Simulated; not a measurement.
The numbers below are computed, except where a source is named.
Question: The mean radii <r> (bohr) of the occupied orbitals of an atom or ion are listed with their occupations. Level of theory: scalar-relativistic Kohn-Sham, BLYP, spin-polarised, spherical densities, finite nucleus; Fermi nuclear charge, rms radius of each element as measured or else 0.836 A^(1/3) + 0.57 fm (a radial shooting solver on a logarithmic mesh with Libxc functionals).

| orbital | occ. | <r> |
|---|---|---|
| 1s up | 1 | 0.01433 |
| 1s down | 1 | 0.01433 |
| 2s up | 1 | 0.06000 |
| 2s down | 1 | 0.05997 |
| 2p up | 3 | 0.05535 |
| 2p down | 3 | 0.05532 |
| 3s up | 1 | 0.1504 |
| 3s down | 1 | 0.1505 |
| 3p up | 3 | 0.1522 |
| 3p down | 3 | 0.1523 |
| 3d up | 5 | 0.1367 |
| 3d down | 2 | 0.1369 |

Name the element and its charge. Open shells, if any, are filled with parallel spins first.

Answer: Z = 89, actinium, charge +64: Ac64+ in [Ar] 3d7. The 1s radius gives Z: for a bare nucleus <r> = (2 gamma + 1)/(2Z) with gamma = sqrt(1 - (Z/c)^2), 0.01416 bohr for Z = 89, and screening makes it slightly larger (0.01433 here). The occupations add up to 25, and the charge is Z minus that.

The run behind this took 0.12 s on one thread (processor not recorded).
